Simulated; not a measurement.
Polarisability of neutral einsteinium, [Rn] 5f11 7s2, at imaginary frequency. Method: scalar-relativistic Kohn-Sham, LB94 model potential, spin-unpolarised, spherical densities, finite nucleus; Fermi nuclear charge, rms radius 5.85 fm (estimated from 0.836 A^(1/3) + 0.57 fm); computed with a radial shooting solver on a logarithmic mesh with Libxc functionals. Response by self-consistent Sternheimer equations with the Hartree and adiabatic LDA kernel, the relativistic mass of each level held fixed and spin-orbit coupling left out.

w (hartree),alpha1(iw) (bohr^3)
0.00266,83.05
0.0143,82.53
0.0360,79.74
0.0697,71.99
0.118,58.29
0.186,41.99
0.280,27.92
0.413,18.06
0.605,11.77
0.892,7.742
1.35,4.957
2.12,2.918
3.59,1.469
6.94,0.5571
17.5,0.1230

Static values: alpha1 = 83.07 bohr^3 (12.31 angstrom^3; uncoupled 147.6). C6 = 1049, triple-dipole C9 = 60490 atomic units. One-pole (London) frequency 4 C6 / (3 alpha1^2) = 0.203 hartree, against 0.276 for minus the highest occupied eigenvalue. Recommended static value: 118 bohr^3 (Schwerdtfeger and Nagle, 2023 table).

Beside tabulated values, note that spin-unpolarised runs miss the spin-polarisation part of the exchange energy of open shells.

Timing: the run behind this took 0.93 s of wall time on one thread (processor not recorded).
